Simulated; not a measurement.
Reactions of CH8BNSSi, SMILES `BN(C)[SiH2]S`.

Isolated molecules relaxed with PBE0-D4/def2-TZVP; ΔE leaves out vibrations. CCSD(T)/CBS is the MP2 limit (def2-TZVPP, def2-QZVPP) plus CCSD(T) − MP2 in def2-TZVPP, frozen cores. This one scheme is used for every species, atoms too. Functionals use def2-TZVPP. Open shells (•) are unrestricted, without spin–orbit coupling. Spin–orbit coupling would lower the free atoms: a little for B, C, S, Si. For Ge outer-core shells are correlated without core-valence functions, so the limit isn't a true one: a few kJ/mol of doubt a bond, and 10 to 20 or more in all where bonds break to atoms. Scalar relativity is left out up to krypton. Each species was taken in one conformer, which may not be the lowest.

| reaction | CCSD(T)/CBS(def2) (kJ/mol) |
| --- | --- |
| `BN(C)[SiH2]S` + `C=NCF` → `BN(C)[SiH2]F` + `C=NCS` | -104 |
| `BN(C)[SiH2]S` + H₂O → `O[SiH2]S` + `BNC` | -59 |
| `BN(C)[SiH2]S` + `CNC` → `CN(C)[SiH2]S` + `BNC` | ? |
| `BN(C)[SiH2]S` + `[F][GeH3]` → `[F][GeH2][SiH2]S` + `BNC` | ? |
| `BN(C)[SiH2]S` → `BNC` + `[SiH]S` | 201 |
| `BN(C)[SiH2]S` → B• + C• + 8 H• + N• + S• + Si• | 4562 |
| `BN(C)[SiH2]S` + H₂ → `[SiH3]S` + `BNC` | 21 |

Q: Fill in the missing values. (Best estimate.)

A: the program gave: `BN(C)[SiH2]S` + `CNC` → `CN(C)[SiH2]S` + `BNC`: -23.6 kJ/mol; `BN(C)[SiH2]S` + `[F][GeH3]` → `[F][GeH2][SiH2]S` + `BNC`: +28.4 kJ/mol.

Largest T1 diagnostic: 0.016, for `[SiH]S`.

Wall-clock times of runs on species here (2 to 14 atoms): CCSD(T)/def2-QZVPP single point (3 runs), 0.15 to 27 s each on 2 threads; CCSD(T)/def2-TZVPP single point (14 runs), 0.1 s to 14 min each on 2 to 4 threads. They ran on various AMD EPYC and Arm Neoverse processors (where recorded). Some hosts were shared, and the program was a development build.
